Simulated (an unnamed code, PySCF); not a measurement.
Reaction 2 R1 → P1, each structure at its B3LYP-D3(BJ)/def2-TZVP stationary point, reached from a drawn start (curvature not checked).
P1, H4O2 (SMILES O.O) (charge 0, multiplicity 1):
| atom | x (Å) | y (Å) | z (Å) |
|---|---|---|---|
| O | -1.1775 | -0.3770 | 0.1376 |
| H | -1.6425 | 0.2889 | 0.6561 |
| H | -1.1697 | -1.1725 | 0.6812 |
| O | 1.5635 | 0.5002 | -0.1893 |
| H | 0.6395 | 0.2038 | -0.1627 |
| H | 1.7868 | 0.5567 | -1.1229 |
R1: H2O (SMILES O), charge 0, multiplicity 1.

P less R. No zero-point or thermal terms. One arrangement of each flexible species, with no search for the lowest. No counterpoise correction.

Programs: the unnamed code with Gaussian orbitals; PySCF for the D3/D4 terms. All values are computed, each at the level named.

Task: One of these levels gives -33.9 kJ/mol for the reaction energy. Name it.
A. SVWN5/def2-TZVPPD
B. B3LYP-D3(BJ)/def2-TZVPPD
C. revPBE/def2-TZVPPD

Result: A, SVWN5/def2-TZVPPD. The others give -14.4 (revPBE/def2-TZVPPD), -21.7 (B3LYP-D3(BJ)/def2-TZVPPD)
